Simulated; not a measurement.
Reaction (redistribution): `[SiH3][CH2][AlH][Br]` + `CNBF` → `CNB[SiH3]` + `F[CH2][AlH][Br]`

Gas-phase electronic energies from the program, PBE0-D4/def2-TZVP geometries. CBS: MP2 limit from def2 TZ/QZ plus the TZ coupled-cluster correction, frozen cores. This one scheme is used for every species. Functionals use def2-TZVPP. For Br outer-core shells are correlated without core-valence functions, which leaves a few kJ/mol of doubt a bond. Scalar relativity is left out up to krypton. One conformer a species, not always the lowest.

| level | ΔE (kcal/mol) |
| --- | --- |
| r2SCAN-D4 | 66.5 |
| ωB97X-V | 65.1 |
| ωB97M-V | 67.2 |
| PBE | 61.4 |
| r2SCAN | 66.5 |
| CCSD(T)/def2-TZVPP | 67.2 |
| HF/def2-QZVPP | 69.5 |
| SCS-MP2/def2-QZVPP | 69.3 |

**Question.** What does CCSD(T)/CBS give? (An estimate is asked.)

**Answer.** Computed: +67.4 kcal/mol. The listed levels differ from it by -0.9, -2.3, -0.2, -6.0, -0.9, -0.2, 2.1, 1.9 kcal/mol.

Largest T1 diagnostic among the species: 0.014.

From PBE to PBE0 (25 % exact exchange), in def2-TZVPP and without D4, ΔE moves by +3.1 kcal/mol.

CCSD(T)/CBS has its own doubt, a few kJ/mol and more with outer-core shells, so smaller differences from it don't rank the levels.

Wall times of runs on species here (7 to 12 atoms): PBE0-D4/def2-TZVPP single point (4 runs), 2.2 to 4.3 s each on 2 to 4 threads; PBE0-D4/def2-TZVP vibrational analysis (3 runs), 70 s to 3.5 min each on 2 threads. They ran on various AMD EPYC, Arm Neoverse and Intel Xeon processors. The hosts were shared, and the program was a development build.
